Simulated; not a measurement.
Ho I, 67 electrons, occupied as [Xe] 4f11 6s2. All-electron calculation, scalar-relativistic Kohn-Sham, B86b exchange with PBE correlation, spin-polarised, spherical densities, point nucleus; open shells are filled with parallel spins first (spin-orbit coupling, left out, can overturn this in heavy ions). Program: a radial shooting solver on a logarithmic mesh with Libxc functionals.

Local quantities along the radius. ELF = 1/(1 + alpha^2) is the electron localisation function; alpha = (tau - tau_W)/tau_unif compares the Pauli kinetic energy density with that of the uniform gas (summed over spins). tau is taken from the large components.

```
   r/bohr * ELF (the largest magnitude, 0.999, reaches the edge; | marks zero)
 0.001675 |                                                      *
 0.001965 |                                                      *
 0.002306 |                                                      *
 0.002728 |                                                      *
 0.003201 |                                                      *
 0.003757 |                                                      *
 0.004409 |                                                      *
 0.005173 |                                                      *
  0.00612 |                                                      *
 0.007182 |                                                      *
 0.008428 |                                                     *
  0.00989 |                                                     *
   0.0117 |                                                    *
  0.01373 |                                                  *
  0.01611 |                                             *
  0.01891 |                                      *
  0.02219 |                           *
  0.02625 |                   *
   0.0308 |                 *
  0.03614 |                    *
  0.04242 |                           *
  0.04978 |                                   *
  0.05888 |                                        *
   0.0691 |                                       *
  0.08109 |                                  *
  0.09516 |                        *
   0.1117 |                  *
   0.1321 |                     *
    0.155 |                               *
   0.1819 |                                      *
   0.2135 |                                       *
   0.2505 |                               *
   0.2963 |               *
   0.3478 |             *
   0.4081 |                          *
   0.4789 |                                     *
    0.562 |                                      *
   0.6648 |                                *
   0.7802 |                       *
   0.9156 |                 *
    1.074 |                    *
    1.261 |                           *
    1.492 |                               *
     1.75 |                           *
    2.054 |                 *
     2.41 |       *
    2.851 |     *
    3.346 |           *
    3.927 |                              *
    4.608 |                                              *
    5.407 |                                                   *
    6.397 |                                                    *
    7.507 |                                                   *
    8.809 |                                             *
    10.34 |                        *
    12.13 |  *
```

On this mesh the ELF has minima near r = 0.031, 0.11, 0.35, 0.92, 2.9 bohr, which separate the shells, and maxima near 0.059 (0.74), 0.21 (0.73), 0.56 (0.71), 1.5 (0.58), 6.4 (0.96).

The run behind this took 0.39 s on one thread (processor not recorded).
